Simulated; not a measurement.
Values are calculated unless marked as measured or tabulated.
Task: All-electron atom: Lr28+ in [Xe] 4f14 5d7 (the NIST ground configuration). Code: a radial shooting solver on a logarithmic mesh with Libxc functionals. Model: non-relativistic Kohn-Sham, LB94 model potential, spin-polarised, spherical densities, point nucleus; open shells are filled with parallel spins first (spin-orbit coupling, left out, can overturn this in heavy ions); relativity is left out, which matters for an element this heavy. Some entries of the table are withheld. Estimate them.

orbital  occ.  eigenvalue (eV)  r(max) (bohr)
1s down     1        -128060.3       0.009744
1s up       1        -128060.3       0.009744
2s up       1        -23390.49        0.05253
2s down     1        -23389.85        0.05253
2p up       3        -22749.02        0.04059
2p down     3        -22748.67        0.04059
3s up       1        -6699.186         0.1409
3s down     1        -6698.970         0.1409
3p up       3        -6375.969         0.1317
3p down     3        -6375.626         0.1317
3d up       5        -5770.060         0.1021
3d down     5        -5769.314         0.1021
4s up       1        -2344.779         0.3023
4s down     1        -2344.425         0.3024
4p up       3        -2188.580         0.2980
4p down     3        -2188.165         0.2981
4d up       5        -1895.688         0.2838
4d down     5        -1895.184         0.2839
4f up       7        -1487.157         0.2340
4f down     7        -1486.724         0.2340
5s up       1        -1057.970         0.5877
5s down     1        -1056.011         0.5868
5p up       3              (1)         0.5965
5p down     3              (2)         0.5956
5d up       5              (3)         0.6137
5d down     2              (4)         0.6126
6s up       0        -611.3014          1.027
6s down     0        -609.6121          1.028
6p up       0        -578.3331          1.055
6p down     0        -576.7344          1.055

Result: 
(1) 5p up eigenvalue (eV): -989.3738
(2) 5p down eigenvalue (eV): -987.3212
(3) 5d up eigenvalue (eV): -864.5222
(4) 5d down eigenvalue (eV): -862.3614

Timing: the calculation behind this took 0.26 s on one thread (processor not recorded).
